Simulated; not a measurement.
`[SiH3][SiH2][SiH2][SiH3]` + `OC(F)(F)F` → `FC(F)(F)O[SiH3]` + `[SiH3][SiH2][SiH3]` at 700 K and 1 bar (cleavage of the Si–Si bond).

Computed with an electronic-structure code on PBE0-D4/def2-TZVP structures; ΔE is electronic, products minus reactants. CBS: MP2 limit from def2 TZ/QZ plus the TZ coupled-cluster correction, frozen cores. Each species was taken in one conformer, which may not be the lowest.

```csv
species,CCSD(T)/CBS energy (Eh),H − E (kJ/mol),S (J/(mol·K))
`[SiH3][SiH2][SiH2][SiH3]`,-1162.31008,330.4,580.8
`OC(F)(F)F`,-413.21409,127.1,364.8
`FC(F)(F)O[SiH3]`,-703.52608,191.8,463.2
`[SiH3][SiH2][SiH3]`,-872.02658,258.7,476.9
```

H − E and S are ideal-gas, rigid-rotor, harmonic terms from PBE0-D4/def2-TZVP, for one conformer and one mirror image of each species. 1 Eh = 2625.50 kJ/mol, R = 8.31446 J/(mol·K).

Task: By hand: ΔE, ΔH, ΔS and ΔG.

Result: ΔE = (-703.52608) + (-872.02658) − (-1162.31008) − (-413.21409) = -0.02849 Eh = -74.8 kJ/mol. Δ(H − E) = 191.8 + 258.7 − 330.4 − 127.1 = -7.0, so ΔH = -81.8 kJ/mol. ΔS = 463.2 + 476.9 − 580.8 − 364.8 = -5.5 J/(mol·K). ΔG = -81.8 − 700 × (-5.5)/1000 = -78.0 kJ/mol.

Task: By hand: the equilibrium constant, and the temperature at which ΔG would vanish if ΔH and ΔS stayed fixed.

Result: log₁₀ K = −ΔG/(RT ln 10) = 5.8. ΔG = 0 at ΔH/ΔS = 14873 K, far beyond where these terms or the molecules hold.

The number of gas molecules stays the same, so ΔS is small and ΔH decides. A doubt of 5 kJ/mol in ΔE shifts log₁₀ K by 0.4 here. Other conformers and mirror images would add mixing entropy, several J/(mol·K) or more a flexible species. Modes under 60 cm⁻¹, often nearly free rotors, make the harmonic entropy too high. These are equilibria of isolated gas molecules and say nothing of rates. Largest T1 diagnostic: 0.014 (customary marks: 0.02 for closed shells, 0.045 for open ones).

Wall-clock times of runs on species here (6 to 14 atoms): PBE0-D4/def2-TZVP relaxation (4 runs), 7.5 to 48 s each; PBE0-D4/def2-TZVP vibrational analysis (4 runs), 52 s to 3.4 min each. They ran on 2 to 4 threads of various Arm Neoverse and Intel Xeon processors (where recorded). Some hosts were shared, and the program was a development build.
